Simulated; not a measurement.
Rh2(CO)8 unbridged (Rh2C8O8), relaxed as a singlet with RKS PBE-D4/def2-SVP, starting from the GFN2-xTB geometry. Force threshold 0.03 eV/Å.

In the def2 sets Rh takes a core potential; there is no spin–orbit coupling. Another isomer (singlet) lies 0.05 eV lower at PBE0-D4/def2-TZVP; other spin states weren't run for this one.

Start:

```xyz
18

C    -0.934    0.247    2.279
C     1.617    0.707    1.740
C    -1.643    1.834    0.281
C     0.909    2.286   -0.267
C     1.881   -1.327   -0.907
C     0.130   -0.108   -2.474
C    -0.104   -2.430    0.454
C    -1.857   -1.208   -1.108
O    -1.498   -0.304    3.108
O     2.608    0.434    2.243
O    -2.637    2.249   -0.106
O     1.472    2.975   -0.986
O     3.021   -1.432   -0.902
O     0.203    0.528   -3.423
O    -0.174   -3.208    1.292
O    -2.995   -1.244   -1.222
Rh   -0.011    1.153    0.916
Rh    0.011   -1.151   -0.917
```

```tsv
step	energy (eV)	largest force component (eV/Å)	SCF passes
1	-30650.3827	1.460	24
2 (rejected)	-30650.3643	1.482	30
3	-30650.6574	0.528	29
4	-30650.6982	0.121	23
5	-30650.7475	0.312	30
6	-30650.8516	0.697	31
7	-30651.0098	1.017	30
8	-30651.1770	0.807	30
9	-30651.2985	0.651	31
10	-30651.3740	0.413	31
11	-30651.4324	0.590	31
12	-30651.4925	0.363	30
13	-30651.5301	0.523	31
14	-30651.5789	0.048	30
15	-30651.5927	0.647	28
16	-30651.6061	0.211	23
17	-30651.6102	0.006	23
18	-30651.6123	0.051	23
19	-30651.6126	0.021	23
```

Force components are those of the run's own axes.

End:

Cartesian coordinates in Å:
```
C -0.5444 -0.3531 2.0175
C 1.5677 1.6066 1.8811
C -1.6055 2.1770 1.1220
C 0.5290 1.8910 -0.7966
C 1.8095 -1.0857 -0.1887
C 0.4829 -0.8998 -2.7455
C -0.4449 -2.8846 -0.2578
C -1.7942 -0.4526 -1.0327
O -0.8691 -1.1782 2.7624
O 2.4577 1.9771 2.5194
O -2.5063 2.8716 1.3291
O 0.8564 2.4331 -1.7661
O 2.9053 -1.1359 0.1823
O 0.7481 -0.8712 -3.8705
O -0.6993 -3.9770 0.0226
O -2.8928 -0.1162 -1.1772
Rh -0.0110 1.1054 0.8775
Rh 0.0109 -1.1076 -0.8786
```

By distances, no bond broke or formed. The bond that changes most is Rh17–Rh18, from 2.94 to 2.83 Å (atoms count from 1).

The force fell under the threshold at step 17, but the optimiser went on and released 0.002 eV more. No frequencies were taken in this run, so the end may be a saddle point.

Hardware: 2 threads of AMD EPYC 7R13 on a shared host and a share (18 GiB) of an NVIDIA H100 80GB HBM3. Wall time 96 s, peak host memory 0.93 GiB.
